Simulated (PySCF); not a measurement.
Calculation: B3LYP-D3(BJ)/def2-TZVP // PBE0-D3(BJ)/def2-SVP (PySCF). Gas-phase values, no solvent. One relaxed conformer stands for a flexible species; it need not be the lowest. B3LYP has the VWN-RPA correlation part, as in Gaussian. Excitations are Tamm–Dancoff values on a coarser integration grid. The basis has no diffuse functions, so Rydberg states are missing or too high.

Reference species (SMILES): `CO[Si](I)(OC)OC` (neutral, multiplicity 1).

| Property | Result |
|---|---|
| HOMO–LUMO gap | 7.32 eV |
| T1 excitation (TDA) | 5.76 eV |
| LUMO | -0.03 eV |

Changed species: `CO[Si](I)(I)OC` (C–O–Si–I torsion 180°, I–Si–O–C torsion -62°) (2 of 4 OCH3 replaced by I; the reference has 1 of 4 OCH3 replaced by I).

### Question
What does the change do to the HOMO–LUMO gap, T1 excitation (TDA) and LUMO?

### Answer
the HOMO–LUMO gap drops by 1.37 eV, to 5.95 eV; the T1 excitation (TDA) decreases by 1.19 eV, to 4.57 eV; the LUMO decreases by 1.29 eV, to -1.32 eV.
